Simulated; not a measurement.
Species: H$_{2}$AlO$_{2}$, SMILES `[OH][Al-][OH]` (charge -1, multiplicity 1).

Give a relaxed geometry from the program with PBE0-D3(BJ)/def2-TZVPD.

Several could match; the one computed here: the end point of this relaxation (other conformers can exist; outside a Z-matrix the atoms follow the SMILES, hydrogens last).
Z-matrix (Å, degrees):
```
Al
O 1 1.7880
H 2 0.9626 1 116.43
O 1 1.7880 2 104.31 3 -0.04
H 4 0.9627 1 116.40 2 -0.01
```
